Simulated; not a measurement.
Reactions of `[SiH3][SiH2]CCl`.

Program: an electronic-structure code. Geometries: PBE0-D4/def2-TZVP. ΔE: electronic, gas phase. CBS: MP2 limit from def2 TZ/QZ plus the TZ coupled-cluster correction, frozen cores. This one scheme is used for every species. DFT in def2-TZVPP. B3LYP here is the variant with VWN-RPA as its local correlation; programs differ in this. Triplets are unrestricted, without spin–orbit coupling. For Br outer-core shells are correlated without core-valence functions, which leaves a few kJ/mol of doubt a bond. Scalar relativity is left out up to krypton. One conformer a species, not always the lowest.

```csv
reaction,CCSD(T)/CBS(def2) (kJ/mol)
`[SiH3][SiH2]CCl` + NH₃ → `N[SiH2]CCl` + SiH₄,?
`[SiH3][SiH2]CCl` + HBr → `ClCBr` + `[SiH3][SiH3]`,55
`[SiH3][SiH2]CCl` + CH₃NH₂ → `CN[SiH2][SiH3]` + `CCl`,-50
`[SiH3][SiH2]CCl` → `[CH2]` (triplet) + `[SiH3][SiH2]Cl`,?
`[SiH3][SiH2]CCl` + H₂O → `O[SiH2]CCl` + SiH₄,-94
`[SiH3][SiH2]CCl` → `[SiH3]C[SiH2]Cl`,?
`[SiH3][SiH2]CCl` + H₂S → `[SiH3][SiH2]CS` + HCl,-18
`[SiH3][SiH2]CCl` + `C=CS` → `C=C(S)[SiH2][SiH3]` + `CCl`,-16
`[SiH3][SiH2]CCl` + HCl → `ClC[SiH2]Cl` + SiH₄,-101
`[SiH3][SiH2]CCl` + `[OH][AlH2]` → `[AlH2][O]C[SiH2][SiH3]` + HCl,42
```

Q: Fill in the missing values. (Estimate.)

A: Computed: `[SiH3][SiH2]CCl` + NH₃ → `N[SiH2]CCl` + SiH₄: -51.9 kJ/mol; `[SiH3][SiH2]CCl` → `[CH2]` (triplet) + `[SiH3][SiH2]Cl`: +307.8 kJ/mol; `[SiH3][SiH2]CCl` → `[SiH3]C[SiH2]Cl`: -180.7 kJ/mol.

Largest T1 diagnostic: 0.014, for `[AlH2][O]C[SiH2][SiH3]`.

Wall times of runs on species here (2 to 14 atoms): PBE0-D4/def2-TZVPP single point (23 runs), 0.2 to 7.5 s each; PBE0-D4/def2-TZVP relaxation (23 runs), 0.6 to 77 s each; CCSD(T)/def2-TZVPP single point (23 runs), 0.25 s to 17 min each; PBE0-D4/def2-TZVP vibrational analysis (19 runs), 0.8 s to 4 min each. They ran on 2 to 4 threads of various AMD EPYC, Arm Neoverse and Intel Xeon processors (where recorded). Some hosts were shared with other jobs. The program was a development build.
